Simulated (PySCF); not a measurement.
Distorted geometries of Er(NC)3

Er(NC)3 (singlet in the valence; each metal's 4f electrons, 11 of them, lie in its core potential, out of spins and levels). PySCF 2.14.0, RKS BP86, Er lcecp-1-SVP with ECP57, N def2-SVP, C def2-SVP; non-relativistic Hamiltonian with scalar-relativistic core potentials where named; density fitting; no spin-orbit coupling. Relaxed geometry:

```xyz
7

Er    0.0000    0.0000    0.0000
N     2.1797    0.0000    0.0000
C     3.3804    0.0000    0.0000
N    -1.0899    1.8877    0.0000
C    -1.6902    2.9275    0.0000
N    -1.0899   -1.8877    0.0000
C    -1.6902   -2.9275    0.0000
```

Task: Order these distorted geometries by energy above the relaxed one, lowest first.
A.
```xyz
7

Er   -0.0193   -0.0767    0.0536
N     2.2130   -0.0168   -0.0629
C     3.3910    0.0033    0.0718
N    -1.0857    1.8933   -0.0426
C    -1.7814    2.9577   -0.0245
N    -1.1527   -1.8803   -0.0605
C    -1.5650   -2.8806    0.0651
```
B.
```xyz
7

Er   -0.1085   -0.0236   -0.1365
N     2.1918    0.0687    0.0555
C     3.4582   -0.0133    0.0147
N    -1.0343    1.8959    0.0400
C    -1.6571    2.9752   -0.0946
N    -1.1986   -1.9229    0.0488
C    -1.6515   -2.9800    0.0722
```
C.
```xyz
7

Er   -0.0149    0.0928   -0.0439
N     2.1154   -0.1122    0.1255
C     3.4657   -0.1519   -0.2873
N    -0.8795    1.9904    0.0688
C    -1.9840    2.7635    0.0931
N    -1.0084   -1.7621   -0.0523
C    -1.6944   -2.8205    0.0961
```

Result: B (0.60 eV), A (1.09 eV), C (2.57 eV).

Task: Which forces (eV/Å) act in the one that lies 0.60 eV up?

Result: 
```
Er   1.80 -0.31  0.14
N    3.95 -0.51 -0.34
C   -5.45  0.37  0.19
N   -2.41  3.87 -0.47
C    2.09 -3.57  0.49
N    2.32  5.42 -0.14
C   -2.29 -5.26  0.13
```
Forces carry noise of the integration grid, about 0.01 to 0.03 eV/Å.

No frequency check is given that shows the relaxed geometry to be a minimum. An lcecp potential fixes the number of 4f electrons, so in runs with it no electron can move into or out of that shell.

Time and hardware: 4 timed runs behind this (inputs of 7 atoms) needed 6.3 to 25 s of wall time each, on 2 threads of Arm Neoverse V1. The hosts were shared with other jobs, which can slow a run.
